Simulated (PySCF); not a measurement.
## XPS shifts beside NMR shieldings

Species: C4H4N2S.
Numbering: `[CH2:1]=[CH:2][c:3]1[cH:4][n:5][n:6][s:7]1`

Binding energies: PySCF, delta-SCF UKS SCAN, pcX-2 on the ionised atom, pcseg-1 elsewhere, spin-free X2C. Shieldings: GIAO PBE0/pcSseg-1, non-relativistic, same geometry.

```csv
atom,C 1s (eV)
C1,290.51
C2,291.46
C3,291.79
C4,291.35
```

Q: What are the absolute isotropic shieldings of these atoms?

A: 
```json
{"atom": "C1", "environment": "terminal =CH2 carbon", "C 1s (eV)": "290.51", "isotropic shielding (ppm)": "54.6"}
{"atom": "C4", "environment": "aromatic CH next to a ring nitrogen", "C 1s (eV)": "291.35", "isotropic shielding (ppm)": "41.9"}
{"atom": "C2", "environment": "alkene CH carbon", "C 1s (eV)": "291.46", "isotropic shielding (ppm)": "54.0"}
{"atom": "C3", "environment": "substituted aromatic carbon", "C 1s (eV)": "291.79", "isotropic shielding (ppm)": "18.3"}
```

Q: Among the listed atoms, is the one with the highest binding energy also the least shielded?

A: Yes: C3 has both (291.79 eV, 18.3 ppm).

By binding energy: C1 < C4 < C2 < C3. By shielding: C3 < C4 < C2 < C1.

Spin contamination (⟨S²⟩ against 0.75 for a pure doublet) is marked for C 1s of C2 (0.88) and C 1s of C3 (0.85), which makes these values less certain. The structure is a single GFN2-xTB conformer in the gas phase; no vibrational or solvent corrections.

The values belong to the conformer `[CH2:1]=[CH:2][c:3]1[cH:4][n:5][n:6][s:7]1`: C1–C2–C3–C4 180°.

Of two timed runs behind this (inputs of 11 atoms), the shorter needed 55 s of wall time and the longer 75 s, on one thread of Arm Neoverse V1 (where recorded). Of these: PBE0/pcSseg-1 NMR shielding, 55 s. Some hosts were shared with other jobs, which can slow a run.
